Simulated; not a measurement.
The numbers below are computed, except where a source is named.
Spin polarisation of the 7p4 shell in neutral livermorium. Start: [Rn] 5f14 6d10 7s2 7p(up 2, down 2); electrons of 7p are moved from spin down to spin up, other shells keep equal spins. Code: a radial shooting solver on a logarithmic mesh with Libxc functionals. Model: non-relativistic Kohn-Sham, PBE, spin-polarised, spherical densities, point nucleus.

moment (Bohr magnetons),E - E(0) (eV),e(7p up) (eV),e(7p down) (eV),7s down minus up (eV),6d down minus up (eV),6p down minus up (eV)
0,0.000,-5.472,-5.472,0.000,0.000,0.000
0.5,-0.032,-5.596,-5.338,0.248,0.039,0.020
1,-0.129,-5.708,-5.191,0.498,0.079,0.039
1.5,-0.291,-5.810,-5.032,0.749,0.119,0.059
2,-0.518,-5.901,-4.860,1.001,0.159,0.078

At moment 2 the spin-polarisation energy is -0.518 eV and the 7p exchange splitting 1.041 eV, that is 0.521 eV per Bohr magneton; E = -I m^2/4 would give I = 0.518 eV.

Time and hardware: 5 timed runs behind this took 0.32 s of wall time each, on one thread (processor not recorded).
